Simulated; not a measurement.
Reaction (substitution at a C–B bond): `CB(N)O` + `[OH][Al]1[CH2][NH]1` → `C[O][Al]1[CH2][NH]1` + `NBO`

Isolated molecules relaxed with PBE0-D4/def2-TZVP; ΔE leaves out vibrations. CCSD(T)/CBS is the MP2 limit (def2-TZVPP, def2-QZVPP) plus CCSD(T) − MP2 in def2-TZVPP, frozen cores. This one scheme is used for every species. Functionals use def2-TZVPP. Each species was taken in one conformer, which may not be the lowest.

`CB(N)O`:

```xyz
10

C    -0.204    1.059   -0.535
B    -0.090   -0.379    0.108
N     1.036   -0.779    0.845
O    -1.097   -1.312   -0.025
H    -1.080    1.591   -0.149
H     0.669    1.688   -0.348
H    -0.333    0.992   -1.620
H     1.111   -1.693    1.255
H     1.826   -0.183    1.005
H    -1.838   -0.985   -0.536
```

`[OH][Al]1[CH2][NH]1`:

Cartesian coordinates in Å:
```
O 0.886 -2.230 0.517
Al 0.226 -0.725 0.166
C -1.039 0.653 -0.170
N 0.459 0.936 -0.197
H 1.817 -2.430 0.584
H -1.550 0.773 -1.128
H -1.593 1.161 0.623
H 0.794 1.862 -0.395
```

`C[O][Al]1[CH2][NH]1`:

```xyz
11

C     2.403    0.660   -0.165
O     1.132    0.672    0.415
Al   -0.406    0.058    0.259
C    -2.243   -0.300    0.588
N    -1.519   -0.928   -0.598
H     3.128    0.231    0.533
H     2.432    0.077   -1.092
H     2.716    1.683   -0.394
H    -3.043    0.397    0.326
H    -2.587   -1.007    1.348
H    -2.013   -1.542   -1.221
```

`NBO`:

Z-matrix (Å, degrees):
```
N
B 1 1.397
H 1 1.003 2 122.7
H 1 1.006 2 122.6 3 -180.0
O 2 1.371 1 118.7 3 -180.0
H 2 1.202 1 119.9 3 -0.0
H 5 0.957 2 112.5 1 -180.0
```

```csv
level,ΔE (kJ/mol)
r2SCAN-D4,103.9
ωB97X-V,97.3
B2PLYP,97.7
PBE,99.7
HF/def2-TZVPP,85.9
MP2/def2-TZVPP,107.7
CCSD/def2-TZVPP,101.1
MP2/def2-QZVPP,109.1
```

Question: What does CCSD(T)/CBS give? (Estimate.)

Answer: Computed: +105.2 kJ/mol. The listed levels differ from it by -1.3, -7.9, -7.5, -5.5, -19.3, 2.5, -4.1, 3.9 kJ/mol.

Largest T1 diagnostic among the species: 0.013.

In def2-TZVPP, CCSD(T) changes the Hartree–Fock value by +16.4 kJ/mol (the triples alone add +1.2 kJ/mol) and MP2 changes it by +21.8 kJ/mol.

CCSD(T)/CBS has its own doubt, a few kJ/mol and more with outer-core shells, so smaller differences from it don't rank the levels.

Wall-clock times of runs on species here (7 to 11 atoms): PBE0-D4/def2-TZVPP single point (4 runs), 1.8 to 2.6 s each on 2 to 4 threads; r2SCAN-D4/def2-TZVPP single point (4 runs), 2.9 to 4.8 s each on 2 to 4 threads; MP2/def2-QZVPP single point (2 runs), 14 s each on 2 to 4 threads; PBE0-D4/def2-TZVP relaxation (4 runs), 15 to 46 s each on 2 to 4 threads; CCSD(T)/def2-TZVPP single point (4 runs), 18 to 91 s each on 2 to 4 threads, plus one NVIDIA H100 GPU for one of the runs; PBE0-D4/def2-TZVP vibrational analysis (3 runs), 62 s to 2.7 min each on 2 threads. The processor was Arm Neoverse V2 (where recorded). Some hosts and some GPUs were shared with other jobs. The program was a development build.
